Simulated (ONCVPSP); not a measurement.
What one change does to a pseudopotential (thorium, ONCV)

* Element: Th (Z = 90)
* Generator: ONCVPSP 4.0.1
* Type: optimised norm-conserving Vanderbilt (ONCV)
* Functional: PBE
* Relativity: scalar-relativistic
* Frozen core: [Xe] 4f14 5d10
* Valence charge: 12
* Reference configuration: 6s2 6p6 6d3 7s1
* Partial waves: 6s+7s: rc 2.45 bohr, ncon 3, nbas 7, qcut 4.8 1/bohr, 2 projectors; 6p: rc 1.95 bohr, ncon 3, nbas 6, qcut 4.6 1/bohr, 2 projectors, debl 2.5 Ha; 6d: rc 4.00 bohr, ncon 3, nbas 7, qcut 3.4 1/bohr, 3 projectors, debl 2.5 Ha; f scattering state at 0.44 Ha: rc 3.85 bohr, ncon 4, nbas 8, qcut 3.3 1/bohr, 2 projectors, debl 1.5 Ha
* Local potential: polynomial inside 1.75 bohr (lpopt 5, dvloc0 0 Ha)
* Core correction: none

In the f channel the program set the typed energies aside and used -0.104, 1.396 Ha.

Change: local potential polynomial inside 1.70 bohr (lpopt 1, dvloc0 -1 Ha).

Cutoffs: the cutoffs (Ha) at which the residual kinetic energy of the hardest occupied pseudo-wave falls to 1 and 0.1 mHa per electron; they do not see the model core or the augmentation charge, which bear on the density cutoff. Errors are all-electron minus pseudo energies relative to the spin-unpolarised reference configuration.

**Question.** How do hardness, ghosts and transferability respond?

**Answer.** The potential gets neither clearly harder nor softer (11 Ha and 29 Ha → 11 Ha and 29 Ha); the lowest positive-energy flag moves from s at 26.0 eV to s at 43.2 eV; the errors of the 4 common tests hardly move; neither file shows a bound ghost.

```tsv
quantity	base	changed
cutoff, loose	11 Ha	11 Ha
cutoff, tight	29 Ha	29 Ha
bound ghosts	none	none
GHOST(+) flags under 300 eV	s at 26.0 eV, f at 62.0 eV, p at 134.7 eV, d at 173.2 eV	s at 43.2 eV, p at 142.3 eV
error for 6s2 6p6 6d2 7s2, meV [ΔE -1.42 eV]	+2.3	+2.3
error for 6s2 6p6 6d2 7s1, meV [ΔE 5.47 eV]	+5.6	+5.6
error for 6s2 6p6 6d2 7s0, meV [ΔE 17.65 eV]	+4.6	+4.6
error for 5f1 6s2 6p6 6d1 7s2, meV [ΔE -1.24 eV]	+593	+593
s: phases at 2.49 bohr within 0.05 rad from the reference energy up to (Ha; the scan ends near 5)	0.8	1.4
p: phases at 1.98 bohr within 0.05 rad from the reference energy up to (Ha; the scan ends near 5)	3.4	3.5
d: phases at 4.06 bohr within 0.05 rad from the reference energy up to (Ha; the scan ends near 5)	to the end of the scan	to the end of the scan
f: phases at 3.92 bohr within 0.05 rad from the reference energy up to (Ha; the scan ends near 5)	0.1	0.1
```

Base: These tests converged, but a pseudo level misses the all-electron one widely, so the file describes the atom poorly there or has found another state: 5f1 6s2 6p6 6d1 7s2: 5f by 1.5 eV. Changed file: These tests converged, but a pseudo level misses the all-electron one widely, so the file describes the atom poorly there or has found another state: 5f1 6s2 6p6 6d1 7s2: 5f by 1.5 eV.

Of two timed runs behind this, the shorter needed 8.4 s of wall time and the longer 8.5 s, on one thread (processor not recorded).
